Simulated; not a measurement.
Born–Oppenheimer molecular dynamics of Cl$_{2}$H$_{3}$Sn (6 atoms, charge 0, multiplicity 2). It starts at the highest image of a converged band, a first-order saddle point between two minima.

Method: UKS PBE0-D4/def2-SVP.

```json
{
  "ensemble": "NVE (velocity Verlet)",
  "time step": "0.5 fs",
  "steps asked": "200",
  "starting velocities drawn for": "300 K",
  "seed": "9617"
}
```

Frames 5 fs apart, positions in Å, forces in eV/Å.

Velocities at 30 fs (Å/ps):

```
Sn 0.62 -0.67 1.43
Cl -1.83 -0.18 -6.72
H -0.35 5.97 -4.64
Cl -0.98 1.86 0.03
H -4.03 3.74 12.35
H 30.59 9.98 59.22
```

```xyz
6
Properties=species:S:1:pos:R:3:forces:R:3 time_fs=30 energy_less_start_eV=-0.209 T=705
Sn 0.011 -0.013 0.048 0.02 -1.12 0.20
Cl -0.063 0.044 2.384 -0.11 -0.01 0.17
H 1.658 0.210 -0.269 0.13 -0.12 -0.21
Cl -1.063 1.850 -0.740 -0.47 0.71 -0.31
H -0.902 -1.419 -0.467 0.43 0.54 0.15
H 0.876 0.245 5.593 0.00 0.00 0.00
6
Properties=species:S:1:pos:R:3:forces:R:3 time_fs=35 energy_less_start_eV=-0.220 T=726
Sn 0.014 -0.017 0.055 0.60 -0.02 -0.28
Cl -0.072 0.043 2.352 -0.08 0.04 0.82
H 1.664 0.223 -0.314 -0.10 -0.17 -0.11
Cl -1.069 1.861 -0.741 -0.32 0.46 -0.20
H -0.883 -1.359 -0.398 -0.10 -0.31 -0.21
H 1.029 0.295 5.889 0.00 0.00 -0.01
6
Properties=species:S:1:pos:R:3:forces:R:3 time_fs=40 energy_less_start_eV=-0.196 T=679
Sn 0.018 -0.021 0.061 0.47 0.33 -1.02
Cl -0.082 0.043 2.325 -0.04 0.08 1.40
H 1.652 0.197 -0.387 -0.09 -0.14 -0.02
Cl -1.077 1.876 -0.743 -0.14 0.16 -0.07
H -0.879 -1.358 -0.374 -0.20 -0.43 -0.27
H 1.181 0.345 6.182 0.00 0.00 -0.01
6
Properties=species:S:1:pos:R:3:forces:R:3 time_fs=45 energy_less_start_eV=-0.159 T=608
Sn 0.024 -0.025 0.066 -0.54 -0.42 -1.90
Cl -0.092 0.043 2.308 -0.01 0.10 1.76
H 1.624 0.139 -0.466 0.14 -0.06 0.01
Cl -1.087 1.891 -0.746 0.04 -0.15 0.06
H -0.906 -1.434 -0.406 0.38 0.53 0.08
H 1.333 0.394 6.474 0.00 0.00 -0.01
6
Properties=species:S:1:pos:R:3:forces:R:3 time_fs=50 energy_less_start_eV=-0.150 T=590
Sn 0.028 -0.030 0.067 -0.31 0.07 -2.16
Cl -0.103 0.043 2.302 0.01 0.11 1.81
H 1.620 0.066 -0.539 0.02 0.04 0.16
Cl -1.096 1.906 -0.748 0.22 -0.39 0.17
H -0.862 -1.414 -0.427 0.06 0.17 0.02
H 1.484 0.444 6.764 0.00 0.00 0.00
6
Properties=species:S:1:pos:R:3:forces:R:3 time_fs=55 energy_less_start_eV=-0.125 T=542
Sn 0.032 -0.034 0.063 0.15 0.92 -1.83
Cl -0.113 0.045 2.309 0.04 0.09 1.54
H 1.623 0.003 -0.574 -0.04 0.14 0.26
Cl -1.104 1.918 -0.749 0.35 -0.57 0.25
H -0.810 -1.365 -0.450 -0.50 -0.59 -0.21
H 1.635 0.493 7.053 0.00 0.00 0.00
6
Properties=species:S:1:pos:R:3:forces:R:3 time_fs=60 energy_less_start_eV=-0.162 T=614
Sn 0.035 -0.037 0.056 -0.74 0.17 -1.61
Cl -0.123 0.047 2.326 0.05 0.05 1.00
H 1.621 -0.029 -0.552 0.16 0.17 0.16
Cl -1.109 1.926 -0.749 0.45 -0.68 0.28
H -0.849 -1.414 -0.507 0.07 0.29 0.17
H 1.786 0.543 7.341 0.00 0.00 0.00
6
Properties=species:S:1:pos:R:3:forces:R:3 time_fs=65 energy_less_start_eV=-0.190 T=667
Sn 0.037 -0.039 0.045 -0.89 0.11 -1.01
Cl -0.133 0.049 2.349 0.06 0.00 0.40
H 1.651 -0.021 -0.492 0.08 0.14 0.10
Cl -1.112 1.930 -0.746 0.49 -0.71 0.27
H -0.880 -1.413 -0.530 0.26 0.46 0.24
H 1.937 0.592 7.630 0.00 0.00 0.00
6
Properties=species:S:1:pos:R:3:forces:R:3 time_fs=70 energy_less_start_eV=-0.210 T=705
Sn 0.038 -0.041 0.033 -0.04 1.12 0.05
Cl -0.142 0.051 2.376 0.07 -0.04 -0.16
H 1.696 0.021 -0.406 -0.20 0.08 0.07
Cl -1.111 1.929 -0.742 0.49 -0.67 0.23
H -0.868 -1.326 -0.506 -0.32 -0.51 -0.18
H 2.087 0.641 7.918 0.00 0.00 0.00
6
Properties=species:S:1:pos:R:3:forces:R:3 time_fs=75 energy_less_start_eV=-0.210 T=706
Sn 0.039 -0.041 0.020 -0.43 0.83 0.64
Cl -0.151 0.053 2.401 0.06 -0.08 -0.61
H 1.703 0.081 -0.307 -0.05 0.00 -0.10
Cl -1.107 1.923 -0.736 0.42 -0.56 0.15
H -0.910 -1.330 -0.513 -0.01 -0.20 -0.08
H 2.238 0.691 8.206 0.00 0.00 0.00
6
Properties=species:S:1:pos:R:3:forces:R:3 time_fs=80 energy_less_start_eV=-0.159 T=608
Sn 0.038 -0.039 0.009 -1.01 0.11 0.94
Cl -0.159 0.055 2.422 0.05 -0.12 -0.94
H 1.700 0.143 -0.231 0.12 -0.06 -0.22
Cl -1.099 1.913 -0.730 0.30 -0.39 0.06
H -0.953 -1.375 -0.538 0.53 0.46 0.16
H 2.389 0.740 8.494 0.00 0.00 0.00
6
Properties=species:S:1:pos:R:3:forces:R:3 time_fs=85 energy_less_start_eV=-0.153 T=595
Sn 0.036 -0.036 0.000 -0.09 0.63 1.52
Cl -0.167 0.056 2.437 0.05 -0.14 -1.16
H 1.714 0.189 -0.205 -0.13 -0.12 -0.20
Cl -1.090 1.901 -0.722 0.14 -0.16 -0.04
H -0.890 -1.339 -0.536 0.03 -0.21 -0.11
H 2.539 0.789 8.782 0.00 0.00 0.00
```

Of the whole run (100 fs, mean temperature of the second half 614 K): The conserved energy stayed within 0.032 meV per atom of its start (net change 0.0032 meV per atom), so the integration is sound. The kinetic energy rose, since the run started high on the potential surface and went downhill. It ends in pieces (Cl2H2Sn + H), so much of that is their flight and rotation, not heat. A run of 0.1 ps of so small a system gives no equilibrium averages.

The run took 9.8 min on 2 threads of Arm Neoverse V2, on a shared host, peak memory 0.22 GiB.
